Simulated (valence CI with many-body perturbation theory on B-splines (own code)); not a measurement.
# Rn35+: magnetic and hyperfine properties of the levels

Calculated by valence CI with perturbative core correlation (CI+MBPT): five valence electrons over a frozen Dirac-Fock core [Kr] 4d10, radial functions for each j: 7 s, 7 p, 7 d, 7 f, 4 g, 2 h, with the one-electron correlation potential Σ1, the two-electron term Σ2, the three-electron term Σ3, Breit, model QED; selected CI, second order for the rest, scaled by the run's own slope (own B-spline code, finite nucleus).

No measured spectrum was set against this ion. As an estimate, large intervals hold to a few tenths of a per cent, small ones and those within an open d or f shell to about a per cent. Core correlation moves these levels by up to 7200 cm⁻¹, and in measured spectra 5 to 20 % of such shifts remained as error; rates that hang on mixing are uncertain with them. Among the levels kept, up to 670 cm⁻¹ of a level comes from second order outside the variational space, and about a tenth of that is noise between levels of different J, which matters for small intervals. Only levels of the ground parity were solved; by the run's estimate the other parity begins above the list, which can be wrong where configurations are misplaced.

A/g_I is the dipole constant over the nuclear g factor μ/I (μ in nuclear magnetons, uniformly magnetised nucleus), B/Q the quadrupole constant per barn. Both hold the static response of the core; the bare values leave it out. Large factors of s and p1/2 electrons are usually good to 5 to 10 %; those of open d and f shells near neutrality can be off by tens of per cent, and small factors of p3/2, d and f electrons come from cancelling terms and can be off by a factor of two or in sign, in half-filled shells by more. B is blank for J = 1/2, where it vanishes, and for nearly pure S terms. Energies count from the lowest level.

Levels are named by their leading jj configuration (3d3/2^4 stands for four electrons in 3d with j = 3/2), which in mixed levels can hold well under half, so a name can repeat and another be missing. Letters in brackets count levels of one name in rising energy.

| Level | E (cm⁻¹) | g | A/g_I (MHz) | A/g_I bare | B/Q (MHz/b) | B/Q bare |
| --- | --- | --- | --- | --- | --- | --- |
| (4f5/2^5) J=5/2 | 0.0 | 0.619 | 9770 | 8990 | -8290 | -7550 |
| (4f5/2^4 4f7/2) J=7/2 [a] | 45258 | 0.918 | 6550 | 6450 | -6970 | -6360 |
| (4f5/2^4 4f7/2) J=5/2 | 57143 | 0.956 | 6990 | 7090 | -4560 | -4100 |
| (4f5/2^4 4f7/2) J=3/2 [a] | 61944 | 0.880 | 8330 | 8320 | -2090 | -1850 |
| (4f5/2^4 4f7/2) J=1/2 | 69216 | -0.321 | 21800 | 19100 |  |  |
| (4f5/2^4 4f7/2) J=9/2 [a] | 72742 | 1.039 | 5670 | 5910 | -5640 | -5160 |
| (4f5/2^4 4f7/2) J=15/2 | 84411 | 1.015 | 6260 | 6480 | 1140 | 860 |
| (4f5/2^4 4f7/2) J=11/2 [a] | 86835 | 1.072 | 5650 | 6000 | -3790 | -3510 |
| (4f5/2^4 4f7/2) J=7/2 [b] | 89485 | 1.208 | 4070 | 4720 | -211 | -231 |
| (4f5/2^4 4f7/2) J=13/2 | 93476 | 1.062 | 5840 | 6180 | -2750 | -2620 |
| (4f5/2^4 4f7/2) J=9/2 [b] | 107810 | 1.216 | 4150 | 4840 | 4290 | 3820 |
| (4f5/2^3 4f7/2^2) J=5/2 [a] | 118690 | 1.195 | 4240 | 4860 | -2050 | -1900 |
| (4f5/2^4 4f7/2) J=11/2 [b] | 124330 | 1.201 | 4360 | 5010 | 6040 | 5380 |
| (4f5/2^3 4f7/2^2) J=9/2 [a] | 128690 | 0.961 | 5940 | 5930 | -4000 | -3640 |
| (4f5/2^3 4f7/2^2) J=5/2 [b] | 130140 | 1.116 | 5410 | 5890 | -5540 | -5000 |
| (4f5/2^3 4f7/2^2) J=15/2 [a] | 130470 | 1.088 | 5340 | 5710 | -2480 | -2380 |
| (4f5/2^3 4f7/2^2) J=3/2 [a] | 132390 | 0.700 | 9140 | 8570 | 164 | 113 |
| (4f5/2^3 4f7/2^2) J=11/2 [a] | 135010 | 1.050 | 5440 | 5690 | -1280 | -1200 |
| (4f5/2^3 4f7/2^2) J=13/2 [a] | 135580 | 1.031 | 5680 | 5890 | -3110 | -2880 |
| (4f5/2^3 4f7/2^2) J=1/2 | 144250 | 0.344 | 17700 | 16900 |  |  |
| (4f5/2^4 4f7/2) J=3/2 [b] | 145120 | 1.800 | -2830 | -871 | 2510 | 2230 |
| (4f5/2^3 4f7/2^2) J=17/2 [a] | 147200 | 1.013 | 5930 | 6110 | 5920 | 5270 |
| (4f5/2^3 4f7/2^2) J=7/2 [a] | 148240 | 0.989 | 6080 | 6190 | -2210 | -2060 |
| (4f5/2^3 4f7/2^2) J=7/2 [b] | 155260 | 0.954 | 6380 | 6400 | 658 | 655 |
| (4f5/2^3 4f7/2^2) J=9/2 [b] | 163340 | 1.016 | 5750 | 5910 | 3910 | 3470 |
| (4f5/2^3 4f7/2^2) J=15/2 [b] | 163590 | 1.000 | 6110 | 6260 | 530 | 467 |
| (4f5/2^3 4f7/2^2) J=9/2 [c] | 163650 | 1.050 | 5560 | 5820 | -197 | -186 |
| (4f5/2^3 4f7/2^2) J=19/2 | 166010 | 1.044 | 5750 | 6010 | 8070 | 7200 |
| (4f5/2^3 4f7/2^2) J=11/2 [b] | 169420 | 1.085 | 5350 | 5720 | 930 | 811 |
| (4f5/2^3 4f7/2^2) J=21/2 | 170790 | 1.054 | 5760 | 6060 | 10600 | 9460 |
| (4f5/2^3 4f7/2^2) J=5/2 [c] | 171890 | 0.976 | 6330 | 6420 | 1630 | 1470 |
| (4f5/2^3 4f7/2^2) J=13/2 [b] | 173050 | 0.967 | 6490 | 6560 | -3240 | -2880 |
| (4f5/2^3 4f7/2^2) J=17/2 [b] | 173910 | 1.009 | 6220 | 6420 | -277 | -250 |
| (4f5/2^3 4f7/2^2) J=5/2 [d] | 177430 | 0.995 | 6370 | 6530 | 2910 | 2610 |
| (4f5/2^3 4f7/2^2) J=13/2 [c] | 177770 | 1.072 | 5660 | 6020 | 1990 | 1740 |
| (4f5/2^3 4f7/2^2) J=3/2 [b] | 178230 | 1.287 | 225 | 715 | 4750 | 4280 |
| (4f5/2^3 4f7/2^2) J=7/2 [c] | 179820 | 1.394 | 2000 | 3080 | 3530 | 3140 |
| (4f5/2^3 4f7/2^2) J=9/2 [d] | 186000 | 1.087 | 5300 | 5670 | 973 | 873 |
| (4f5/2^3 4f7/2^2) J=15/2 [c] | 188360 | 1.102 | 5020 | 5400 | 1390 | 1170 |
| (4f5/2^3 4f7/2^2) J=11/2 [c] | 188450 | 1.040 | 5590 | 5820 | 7200 | 6450 |

Time and hardware: the run behind this took 11 min of wall time on one thread of Intel Xeon at 2.3 GHz. The host was shared with other jobs.
